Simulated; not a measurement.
One change: `C=N[BH][AlH][NH2]` becomes `BN=C`.

PBE0-D4/def2-TZVP geometries, multiplicity 1. Each molecule was computed in one conformer, which needn't be the lowest.

```
                                        property  `C=N[BH][AlH][NH2]`
  zero-point energy (PBE0-D4/def2-TZVP) / kJ/mol                200.3
           LUMO energy (ωB97M-V/def2-TZVPP) / eV                 0.55
         HOMO–LUMO gap (ωB97M-V/def2-TZVPP) / eV                 9.38
size of the dipole moment (B3LYP/def2-TZVPP) / D                 2.57
              HOMO energy (PBE0/def2-TZVPP) / eV                -6.83
             LUMO energy (B3LYP/def2-TZVPP) / eV                -1.39
```

Task: Give the same properties after the change, and the shifts. (Estimate.)

Result: The calculation gave: 
```tsv
property	`BN=C`	shift
zero-point energy (PBE0-D4/def2-TZVP) / kJ/mol	134.9	-65.4
LUMO energy (ωB97M-V/def2-TZVPP) / eV	1.28	0.73
HOMO–LUMO gap (ωB97M-V/def2-TZVPP) / eV	11.52	2.14
size of the dipole moment (B3LYP/def2-TZVPP) / D	2.09	-0.48
HOMO energy (PBE0/def2-TZVPP) / eV	-7.92	-1.09
LUMO energy (B3LYP/def2-TZVPP) / eV	-1.17	0.22
```

With PBE0 the HOMO falls by 1.09 eV and the LUMO rises by 0.30 eV, so the gap widens by about 1.39 eV. PBE moves the HOMO by -0.84 eV and ωB97M-V by -1.41 eV. The zero-point energy changes by -65.4 kJ/mol with -12 modes. Dipoles are sizes alone; their direction can turn.

B3LYP here is the variant with VWN-RPA as its local correlation; programs differ in this.

Positive LUMOs are unbound, so they and the gaps depend on the basis.

Wall-clock times of runs on species here (7 to 11 atoms): PBE0-D4/def2-TZVPP single point (2 runs), 1.2 to 2.2 s each; B97M-V/def2-TZVPP single point (2 runs), 4.6 to 7 s each; wB97M-V/def2-TZVPP single point (2 runs), 5.5 to 8.5 s each; PBE0-D4/def2-TZVP relaxation (2 runs), 8 to 57 s each; PBE0-D4/def2-TZVP vibrational analysis (2 runs), 40 s to 1.9 min each. They ran on 2 to 4 threads of Arm Neoverse V1 (where recorded). Some hosts were shared, so the times are rough. The program was a development build.
